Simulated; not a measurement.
All-electron atom: Db III in [Rn] 5f14 6d1 7s2 (not the ground configuration).

All-electron calculation, non-relativistic Kohn-Sham, PBEsol, spin-polarised, spherical densities, point nucleus; open shells are filled with parallel spins first (spin-orbit coupling, left out, can overturn this in heavy ions); relativity is left out, which matters for an element this heavy. Program: a radial shooting solver on a logarithmic mesh with Libxc functionals.

Energy parts (Ry):
part                        energy
total                  -70246.9476
kinetic                 70233.5996
electron-nucleus      -166534.4341
Hartree                 27123.1263
exchange-correlation    -1069.2394

Orbitals (lengths in bohr, moments of r in powers of bohr; r(max) is where P^2 peaks):
[
 {"orbital": "1s down", "occ.": "1", "eigenvalue (Ry)": "-9714.874", "r(max)": "0.009560"},
 {"orbital": "1s up", "occ.": "1", "eigenvalue (Ry)": "-9714.874", "r(max)": "0.009560"},
 {"orbital": "2s up", "occ.": "1", "eigenvalue (Ry)": "-1731.884", "r(max)": "0.05154"},
 {"orbital": "2s down", "occ.": "1", "eigenvalue (Ry)": "-1731.882", "r(max)": "0.05154"},
 {"orbital": "2p up", "occ.": "3", "eigenvalue (Ry)": "-1683.243", "r(max)": "0.03981"},
 {"orbital": "2p down", "occ.": "3", "eigenvalue (Ry)": "-1683.241", "r(max)": "0.03981"},
 {"orbital": "3s up", "occ.": "1", "eigenvalue (Ry)": "-456.7275", "r(max)": "0.1382"},
 {"orbital": "3s down", "occ.": "1", "eigenvalue (Ry)": "-456.7268", "r(max)": "0.1382"},
 {"orbital": "3p up", "occ.": "3", "eigenvalue (Ry)": "-432.1879", "r(max)": "0.1291"},
 {"orbital": "3p down", "occ.": "3", "eigenvalue (Ry)": "-432.1872", "r(max)": "0.1291"},
 {"orbital": "3d up", "occ.": "5", "eigenvalue (Ry)": "-386.2775", "r(max)": "0.1000"},
 {"orbital": "3d down", "occ.": "5", "eigenvalue (Ry)": "-386.2763", "r(max)": "0.1000"},
 {"orbital": "4s up", "occ.": "1", "eigenvalue (Ry)": "-124.3752", "r(max)": "0.2962"},
 {"orbital": "4s down", "occ.": "1", "eigenvalue (Ry)": "-124.3739", "r(max)": "0.2962"},
 {"orbital": "4p up", "occ.": "3", "eigenvalue (Ry)": "-112.5073", "r(max)": "0.2918"},
 {"orbital": "4p down", "occ.": "3", "eigenvalue (Ry)": "-112.5059", "r(max)": "0.2918"},
 {"orbital": "4d up", "occ.": "5", "eigenvalue (Ry)": "-90.22226", "r(max)": "0.2778"},
 {"orbital": "4d down", "occ.": "5", "eigenvalue (Ry)": "-90.22057", "r(max)": "0.2778"},
 {"orbital": "4f up", "occ.": "7", "eigenvalue (Ry)": "-58.91484", "r(max)": "0.2297"},
 {"orbital": "4f down", "occ.": "7", "eigenvalue (Ry)": "-58.91328", "r(max)": "0.2297"},
 {"orbital": "5s up", "occ.": "1", "eigenvalue (Ry)": "-29.17786", "r(max)": "0.5883"},
 {"orbital": "5s down", "occ.": "1", "eigenvalue (Ry)": "-29.17492", "r(max)": "0.5883"},
 {"orbital": "5p up", "occ.": "3", "eigenvalue (Ry)": "-24.18596", "r(max)": "0.5999"},
 {"orbital": "5p down", "occ.": "3", "eigenvalue (Ry)": "-24.18306", "r(max)": "0.5999"},
 {"orbital": "5d up", "occ.": "5", "eigenvalue (Ry)": "-15.22195", "r(max)": "0.6266"},
 {"orbital": "5d down", "occ.": "5", "eigenvalue (Ry)": "-15.21866", "r(max)": "0.6267"},
 {"orbital": "6s up", "occ.": "1", "eigenvalue (Ry)": "-5.36752", "r(max)": "1.240"},
 {"orbital": "6s down", "occ.": "1", "eigenvalue (Ry)": "-5.33178", "r(max)": "1.238"},
 {"orbital": "5f up", "occ.": "7", "eigenvalue (Ry)": "-4.23526", "r(max)": "0.6978"},
 {"orbital": "5f down", "occ.": "7", "eigenvalue (Ry)": "-4.22679", "r(max)": "0.6977"},
 {"orbital": "6p up", "occ.": "3", "eigenvalue (Ry)": "-3.89857", "r(max)": "1.339"},
 {"orbital": "6p down", "occ.": "3", "eigenvalue (Ry)": "-3.85604", "r(max)": "1.336"},
 {"orbital": "6d up", "occ.": "1", "eigenvalue (Ry)": "-1.73355", "r(max)": "1.677"},
 {"orbital": "6d down", "occ.": "0", "eigenvalue (Ry)": "-1.68314", "r(max)": "1.672"},
 {"orbital": "7s up", "occ.": "1", "eigenvalue (Ry)": "-1.33226", "r(max)": "2.929"},
 {"orbital": "7s down", "occ.": "1", "eigenvalue (Ry)": "-1.30699", "r(max)": "2.958"}
]

The highest occupied level is 7s down at -17.783 eV. The configuration is held as typed, so some empty levels lie below it. The density falls to 0.001 e/bohr^3 at r = 4.60 bohr. The spin density at the nucleus is -0.123 e/bohr^3 (1s -0.006, 2s -0.021, 3s -0.030, 4s -0.002, 5s 0.069, 6s -1.179, 7s 1.045). Spin moment in Bohr magnetons: 1.

Cost: the calculation behind this needed 0.31 s on one thread (processor not recorded).
